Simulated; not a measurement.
A made-up structure of C2H5BN (charge -1), singlet:

B1  (-0.064, 1.164, -0.268)
C2  (-0.252, -1.025, 1.199)
C3  (0.712, -0.758, -1.022)
N4  (0.264, -0.244, 0.150)
H5  (0.781, 1.944, -0.635)
H6  (-1.224, 1.556, -0.277)
H7  (1.290, -0.041, -1.627)
H8  (-0.426, -2.015, 0.864)
H9  (-1.127, -0.603, 1.622)
(Å)

It is relaxed with PBE-D4/def2-SVPD and then PBE0-D4/def2-TZVPD. Atoms count as bonded within 1.22 times the sum of their covalent radii (H–H: 0.88 Å). The end point is not checked to be a true minimum.

Task: Does its bonding change? (A judgement: the text doesn't fix the answer.)

Result: Computed: Yes. Formed: B1–C3; broken: none.

Where it ends: The first stage lowers the energy by 1.58 eV in 20 steps. It ends as C₂H₅BN ([CH2][N]1[BH2][CH]1), total charge -1:
| atom | x (Å) | y (Å) | z (Å) |
| --- | --- | --- | --- |
| B1 | -0.0655 | 1.2147 | -0.5297 |
| C2 | -0.2950 | -1.0367 | 1.0776 |
| C3 | 0.5625 | -0.1006 | -1.0892 |
| N4 | -0.0309 | -0.2332 | 0.0610 |
| H5 | 0.6046 | 2.0568 | 0.0708 |
| H6 | -1.1545 | 1.6269 | -0.9268 |
| H7 | 1.2062 | -0.8103 | -1.6017 |
| H8 | 0.0316 | -2.0739 | 1.0540 |
| H9 | -0.9052 | -0.6648 | 1.8893 |

Labels in which every atom is bracketed show which atoms are joined, not bond orders.

For scale, one of the runs: PBE0-D4/def2-TZVPD relaxation, 193 basis functions, launched by `dft run in.yaml --threads 2 --pin off --events-out ev --progress --plain --max-ram 4352MiB`. Hardware: 2 CPU threads of an Arm Neoverse V1, shared host. Wall time about 57 s.
